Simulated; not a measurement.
Calculated with an electronic-structure code (gas phase, PBE0-D4/def2-TZVP geometries, no zero-point term in ΔE). CBS: MP2 limit from def2 TZ/QZ plus the TZ coupled-cluster correction, frozen cores. Functionals use def2-TZVPP. B3LYP here is the variant with VWN-RPA as its local correlation; programs differ in this. Scalar relativity is left out up to krypton. One conformer a species, not always the lowest.

Reaction (redistribution): `F[CH]([SiH3])[ZnH]` + `O=CO[SiH2][SiH2]O` → `O[SiH2][SiH2][ZnH]` + `O=COC(F)[SiH3]`

```csv
level,ΔE (kJ/mol)
r2SCAN-D4,94.8
ωB97M-V,98.9
B2PLYP,99.1
B3LYP,93.0
MP2/def2-TZVPP,106.4
CCSD(T)/def2-TZVPP,96.5
HF/def2-QZVPP,95.6
MP2/def2-QZVPP,109.7
```

What does CCSD(T)/CBS give? (An estimate is asked.)

The program gave: +100.9 kJ/mol. The listed levels differ from it by -6.1, -2.0, -1.8, -7.9, 5.5, -4.4, -5.3, 8.8 kJ/mol.

Largest T1 diagnostic among the species: 0.015.

The D4 term adds +6.2 kJ/mol with B3LYP and +3.1 kJ/mol with PBE0; it sums over pairs of atoms, weighted by their polarisabilities, and B3LYP, whose exchange is more repulsive, gets the larger term.

CCSD(T)/CBS has its own doubt, a few kJ/mol, so smaller differences from it don't rank the levels.

Wall times of runs on species here: CCSD(T)/def2-TZVPP single point (2 runs), 4.2 s to 5.2 min each. They ran on 2 to 4 threads of AMD EPYC 7R13 or Arm Neoverse V1, plus one NVIDIA H100 GPU for one of the runs. Shared hosts and GPUs; development build.
